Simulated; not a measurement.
Abridged output of a molecular run:

```
Functional definition: HF
947 factors; integrals over basis functions are off by at most 1.4e-3 eV
mean field evaluation 1: about -17389.4814 eV, gradient 3.7e1 eV
mean field evaluation 2: about -17389.5649 eV, gradient 3.7e1 eV
mean field evaluation 4: about -17392.6248 eV, gradient 4.1e0 eV
mean field evaluation 8: about -17392.6881 eV, gradient 3.1e-1 eV
mean field -17392.68854417 eV, -639.1695148105 hartree, gradient 9.5e-7 eV, S^2 0.000000; 0 other end points of the search recorded, 0 dependent functions left out
10 core orbitals not correlated: weight in the atoms' cores, before any rotation towards them, 1.000 or more for the frozen orbitals, at most 0.000 for the correlated occupied ones
reference -17392.68854417 eV, -639.1695148105 hartree; 17, 17 occupied and 71, 71 virtual orbitals, 947 factors
second order -24.26587610 eV of doubles, -0.00000000 eV of singles
cycle   1  -24.22015112 eV  change    4.6e-2 eV  update   1.2e-1
cycle   2  -24.78709260 eV  change   -5.7e-1 eV  update   3.6e-2
cycle   3  -24.94651686 eV  change   -1.6e-1 eV  update   1.9e-2
cycle   4  -24.93907194 eV  change    7.4e-3 eV  update   4.2e-3
cycle   5  -24.93582654 eV  change    3.2e-3 eV  update   1.8e-3
cycle   6  -24.93646228 eV  change   -6.4e-4 eV  update   5.1e-4
cycle   7  -24.93629990 eV  change    1.6e-4 eV  update   1.9e-4
cycle   8  -24.93616938 eV  change    1.3e-4 eV  update   6.0e-5
cycle   9  -24.93617890 eV  change   -9.5e-6 eV  update   2.2e-5
perturbative correction -0.70265209 eV, -0.0258219879 hartree
Total energy: -17418.32737515 eV, -640.1117244704 hartree
```

Its atoms:

Z-matrix (Å, degrees):
```
Si
F 1 1.595
C 1 1.775 2 124.0
C 1 1.810 2 122.8 3 53.3
H 1 1.477 2 104.0 3 -155.6
F 3 1.321 1 155.4 2 -74.6
O 4 1.333 1 157.9 2 71.3
H 7 0.961 4 109.3 1 4.0
```

Problem. Which basis set was used?
A. def2-TZVPP
B. cc-pV(Q+d)Z
C. def2-SVPD
D. def2-SVP

Solution. D. It gives 98 functions.

Problem. Write the keys of the input that set method, charge and spin (a neutral closed shell needs none for the last two).

Solution. 
```yaml
correlation: {method: ccsd_t}
```

Wall times of runs on this molecule (8 atoms): CCSD(T)/def2-SVP single point, 4.8 s; CCSD(T)/def2-TZVPP single point, 2.2 min. They ran on 4 threads of Arm Neoverse V1. The hosts were shared with other jobs. The program was a development build.
